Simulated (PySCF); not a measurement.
Cards and structures have been mixed up. Pair them.

Structures:
1. `C#Cc1ccccc[cH+]1`
2. `C[SiH2]CC(F)(F)CF`
3. `C[O+](CC#N)[AlH2-][C](C)(C)C`
4. `CCO[CH]C` [radical]

Card P (geometry GFN2-xTB):
- Rotational constants A, B, C: 2.198, 1.182, 0.971 GHz
- Static isotropic polarisability (wB97X-D/def2-SVPD): 76.6 au
- Dipole moment (wB97X-D/def2-SVPD): 1.49 D
- 13C chemical shifts (computed TMS as zero) by class (GIAO PBE0/pcSseg-1): 131.5 (1 C), 88.5 (1 C), 21.5 (1 C), -6.2 (1 C) ppm
- Strongest line among the 8 lowest singlet transitions (TDDFT wB97X-D/def2-SVPD): S7 at 9.51 eV (130 nm, f = 0.086)

Card Q (geometry PBE0-D3(BJ)/def2-SVP):
* Rotational constants A, B, C: 1.573, 0.702, 0.614 GHz
* 13C chemical shifts (computed TMS as zero) by class (GIAO KT2/pcSseg-1): 107.3 (1 C), 63.3 (1 C), 62.5 (1 C), 29.3 (3 C), 20.2 (1 C) ppm
* Dipole moment (KT2/pcSseg-1): 3.62 D
* Point group: C1

Card R (geometry GFN2-xTB):
- Rotational constants A, B, C: 3.782, 1.234, 0.930 GHz
- Static isotropic polarisability (PBE0/def2-SVPD): 105.2 au
- 13C chemical shifts (computed TMS as zero) by class (GIAO PBE0/pcSseg-1): 164.5 (2 C), 161.0 (2 C), 159.0 (2 C), 158.7 (1 C), 128.7 (1 C), 90.9 (1 C) ppm
- HOMO energy (PBE0/def2-SVPD): -12.23 eV
- Strongest line among the 6 lowest singlet transitions (TDDFT PBE0/def2-SVPD): S3 at 4.02 eV (309 nm, f = 0.290)

Card S (geometry PBE0-D3(BJ)/def2-SVP):
- Rotational constants A, B, C: 14.237, 2.556, 2.403 GHz
- Point group: C1
- Largest isotropic hyperfine couplings (means over sets of like nuclei) (unrestricted B3LYP/IGLO-III on C O, pcH-1 on H): 13C +156.1, 1H +63.5 (×3), 1H -22.8, 13C -20.0, 17O -17.9 MHz
- Isotropic g value (unrestricted B3LYP/IGLO-III on C O, pcH-1 on H, mean-field spin–orbit): 2.00324

Species are written as SMILES; each is one conformer at its optimised geometry, gas phase, non-relativistic unless stated; the electronic structure was computed with PySCF and density fitting. Hyperfine couplings of like nuclei are means over topologically equivalent atoms, whose single values can differ widely in one geometry; on GFN2-xTB geometries they can lie far from the values at a DFT minimum. NMR classes are plain means over equivalent atoms (diastereotopic ones count apart unless rotation or inversion swaps them), as if these changed places fast.

Question: Which card belongs to which structure?

Answer: P = 2, Q = 3, R = 1, S = 4. What ties each card to its structure:
- 1 (card R), [C9H7]+, monoisotopic mass 115.1 u, 9 heavy atoms: 9 C in 6 classes; a HOMO at -12.23 eV for the only species of charge +1; the least shielded carbon (164.5 ppm) is an aromatic CH carbon; an asymmetric top with C = 0.930 GHz; polarisability 105.2 au for 60 electrons.
- 2 (card P), C4H9F3Si, monoisotopic mass 142.0 u, 8 heavy atoms: 4 C in 4 classes; the least shielded carbon (131.5 ppm) is a CF2 carbon; an asymmetric top with C = 0.971 GHz; polarisability 76.6 au for 74 electrons; dipole 1.49 D.
- 3 (card Q), C7H16AlNO, monoisotopic mass 157.1 u, 10 heavy atoms: 7 C in 5 classes; the least shielded carbon (107.3 ppm) is a nitrile carbon; an asymmetric top with C = 0.614 GHz, the lowest such constant on the cards; dipole 3.62 D.
- 4 (card S), C4H9O, monoisotopic mass 73.1 u, 5 heavy atoms: an asymmetric top with C = 2.403 GHz, the highest such constant on the cards; an open shell with its largest isotropic coupling to 13C.

Cost: 8 timed runs behind this (inputs of 14 to 26 atoms) took 27 s to 8.4 min of wall time each (median 62 s), on one thread of Arm Neoverse N1 or Arm Neoverse V1 (where recorded). For example: TDDFT PBE0/def2-SVPD (16 atoms), 37 s; PBE0/pcSseg-1 NMR shielding (2 runs, 16 to 17 atoms), 27 to 62 s each; KT2/pcSseg-1 NMR shielding (26 atoms), 99 s; TDDFT wB97X-D/def2-SVPD (17 atoms), 2.4 min; PBE0-D3(BJ)/def2-SVP geometry optimisation (2 runs, 14 to 26 atoms), 62 s to 8.4 min each. The times give a sense of scale, and aren't a controlled comparison. Some hosts were shared with other jobs, which can slow a run.
